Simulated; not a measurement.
These are the eigenvalues of the occupied orbitals of an atom or ion with whole-number occupations (Ry). Method: non-relativistic Kohn-Sham, PBE, spin-polarised, spherical densities, point nucleus; computed with a radial shooting solver on a logarithmic mesh with Libxc functionals.

1s: -6413.625
2s: -1093.695
2p: -1055.302
3s: -266.8555
3p: -248.3807
3d: -213.8869
4s: -62.55429
4p: -54.27073
4d: -38.91081
4f: -17.88093
5s: -11.78652
5p: -8.81835
5d: -3.81553
6s: -1.23668
6p: -0.57551

Which element is it, and in what charge state? The configuration may be excited. Open shells, if any, are filled with parallel spins first.

Answer. Z = 86, radon, charge 0: Rn in [Rn]. The list shows which subshells hold electrons but not how many an open one holds; the 1s level, -3206.8 hartree, gives Z - s = 80.1 by -(Z - s)^2/2, which with screening narrows Z to a few neighbours, and the depths of the outer levels then fix element, charge and occupations together.

Timing: the calculation behind this took 0.43 s (wall time) on one thread (processor not recorded).
